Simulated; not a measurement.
`FCC(F)(CF)CF` + `OC(F)(F)F` → `FCOC(F)(F)F` + `FCC(F)CF`  (substitution at a C–C bond)

Isolated molecules relaxed with PBE0-D4/def2-TZVP; ΔE leaves out vibrations. CCSD(T)/CBS is the MP2 limit (def2-TZVPP, def2-QZVPP) plus CCSD(T) − MP2 in def2-TZVPP, frozen cores. DFT in def2-TZVPP. One conformer a species, not always the lowest.

```
       species  PBE0 energy (Eh)
`FCC(F)(CF)CF`        -555.06196
   `OC(F)(F)F`        -413.26236
 `FCOC(F)(F)F`        -551.71873
    `FCC(F)CF`        -416.59400
```

**Question.** Work out ΔE.

**Answer.** ΔE = (-551.71873) + (-416.59400) − (-555.06196) − (-413.26236) = 0.01159 Eh = +30.4 kJ/mol. CCSD(T)/CBS gives +37.8 kJ/mol.

Largest T1 diagnostic among the species: 0.012.

The D4 term adds +4.6 kJ/mol with B3LYP and +2.6 kJ/mol with PBE0; it sums over pairs of atoms, weighted by their polarisabilities, and B3LYP, whose exchange is more repulsive, gets the larger term. From BLYP to BHLYP (50 % exact exchange), in def2-TZVPP and without D4, ΔE moves by +6.0 kJ/mol. In def2-TZVPP, CCSD(T) changes the Hartree–Fock value by +14.3 kJ/mol (the triples alone add +1.1 kJ/mol) and MP2 changes it by +17.6 kJ/mol.

B3LYP here is the variant with VWN-RPA as its local correlation; programs differ in this.

Wall-clock times of runs on species here: PBE0-D4/def2-TZVP vibrational analysis (4 runs), 60 s to 2.7 min each. They ran on 2 to 4 threads of various AMD EPYC and Arm Neoverse processors (where recorded), plus one NVIDIA H100 GPU for one of the runs. Some shared hosts and GPUs; development build.
